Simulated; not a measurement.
Method: Dirac Kohn-Sham, PBE, spin-unpolarised, spherical densities, point nucleus; open shells fill j = l - 1/2 first; computed with a radial shooting solver on a logarithmic mesh with Libxc functionals. Each species is in its NIST ground configuration. Rank Bk3+, Cf3+, Pu3+, Pa3+, Lr3+, U3+, Np3+, Es3+, Fm3+, Th3+, Md3+, No3+, Ac3+, Am3+, Cm3+ by Delta-SCF ionisation energy (eV), largest first.

Answer. Ac3+ 44.766, Lr3+ 44.542, No3+ 43.592, Md3+ 42.604, Fm3+ 41.576, Es3+ 40.507, Cf3+ 39.393, Bk3+ 38.231, Am3+ 37.116, Cm3+ 37.017, Pu3+ 35.743, Np3+ 34.299, U3+ 32.772, Pa3+ 31.146, Th3+ 29.393.

Timing: 30 timed runs behind this needed 0.17 to 0.2 s of wall time each (median 0.2 s), on one thread (processor not recorded).
